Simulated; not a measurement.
Reactions of FH₂SbSe (`[F][SbH][SeH]`).

Computed with an electronic-structure code on PBE0-D4/def2-TZVP structures; ΔE is electronic, products minus reactants. CCSD(T)/CBS is the MP2 limit (def2-TZVPP, def2-QZVPP) plus CCSD(T) − MP2 in def2-TZVPP, frozen cores. This one scheme is used for every species. DFT in def2-TZVPP. def2 core potentials past Kr. For Br, Ga, In, Sb, Se outer-core shells are correlated without core-valence functions, which leaves a few kJ/mol of doubt a bond. Scalar relativity is left out up to krypton. One conformer a species, not always the lowest.

```
                                                                         reaction  MP2/CBS(def2) (kJ/mol)  ωB97M-V (kJ/mol)  CCSD(T)/CBS(def2) (kJ/mol)
      `[F][SbH][SeH]` + `N[SiH]([SiH3])Br` → `N[SiH]([SeH])Br` + `[F][SbH][SiH3]`                     -20               -18                         -15
                `[F][SbH][SeH]` + `[SiH3][SeH]` → `[SeH][SeH]` + `[F][SbH][SiH3]`                     125               109                         116
                      `[F][SbH][SeH]` + `CC[SiH3]` → `[F][SbH][SiH3]` + `CC[SeH]`                      91                88                          87
`[F][SbH][SeH]` + `O[SiH]([SiH3])[GaH2]` → `[GaH2][SbH][SeH]` + `O[SiH](F)[SiH3]`                    -181              -166                        -169
      `[F][SbH][SeH]` + `[SiH3]C1O[SiH2]1` → `[SeH]C1O[SiH2]1` + `[F][SbH][SiH3]`                      95                91                          92
                        `[F][SbH][SeH]` + `COCC#N` → `C[O][SbH][F]` + `N#CC[SeH]`                      10                18                          15
  `[F][SbH][SeH]` + `[SH][In]([Cl])[Cl]` → `[F][SbH][SH]` + `[Cl][In]([Cl])[SeH]`                      -7                -6                          -6
```

Largest T1 diagnostic: 0.015, for `C[O][SbH][F]`.

Wall-clock times of runs on species here (4 to 11 atoms): PBE0-D4/def2-TZVPP single point (19 runs), 1.4 to 5.5 s each on 2 to 4 threads; wB97M-V/def2-TZVPP single point (19 runs), 4.6 to 17 s each on 2 to 4 threads; CCSD(T)/def2-QZVPP single point, 27 s on one NVIDIA H100 GPU, with 2 threads; PBE0-D4/def2-TZVP vibrational analysis (18 runs), 17 s to 5.5 min each on 2 to 4 threads. They ran on various AMD EPYC, Arm Neoverse and Intel Xeon processors (where recorded). Some hosts and some GPUs were shared, so the times are rough. The program was a development build.
